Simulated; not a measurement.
Method: frozen-core SC-NEVPT2@CASSCF(6e,6o)/cc-pVTZ // PBE0-D3(BJ)/def2-TZVP.

Input:
```yaml
crystal:
  periodic: [false, false, false]
  atoms:
    - { symbol: O, position_ang: [1.933572, 1.117878, -0.079463] }
    - { symbol: C, position_ang: [1.794951, -0.096214, -0.043582] }
    - { symbol: Ge, position_ang: [0.549486, -0.096857, -1.571023] }
    - { symbol: Si, position_ang: [-1.334614, -0.049649, 0.015731] }
    - { symbol: H, position_ang: [2.349169, -0.710808, 0.690411] }
    - { symbol: H, position_ang: [-1.78503, -1.466614, 0.171237] }
    - { symbol: H, position_ang: [-2.488985, 0.726708, -0.515234] }
    - { symbol: H, position_ang: [-0.989537, 0.481097, 1.36353] }
basis:
  gaussian: { orbitals: cc-pVTZ }
correlation:
  method: sc_nevpt2
  active_space: { window: { electrons: 6, orbitals: 6 } }
```

Output:

```
Functional definition: HF
1158 factors; integrals over basis functions are off by at most 8.3e-4 eV
mean field evaluation 1: about -67463.8268 eV, gradient 3.5e1 eV
mean field evaluation 2: about -67463.9934 eV, gradient 3.5e1 eV
mean field evaluation 4: about -67467.3315 eV, gradient 4.4e0 eV
mean field evaluation 8: about -67467.4698 eV, gradient 6.2e-1 eV
mean field evaluation 16: about -67467.4760 eV, gradient 2.6e-6 eV
mean field -67467.47602474 eV, -2479.3840128113 hartree, gradient 2.6e-6 eV, S^2 0.000000; 0 other end points of the search recorded, 0 dependent functions left out
reference -67467.47602474 eV, -2479.3840128113 hartree; 32, 32 occupied and 161, 161 virtual orbitals, 1158 factors
state -67470.50914443 eV, -2479.4954779042 hartree
state -67470.50914443 eV, -2479.4954779042 hartree; corrected -67485.37945617 eV, -2480.0419517812 hartree
Total energy: -67485.37945617 eV, -2480.0419517812 hartree
```
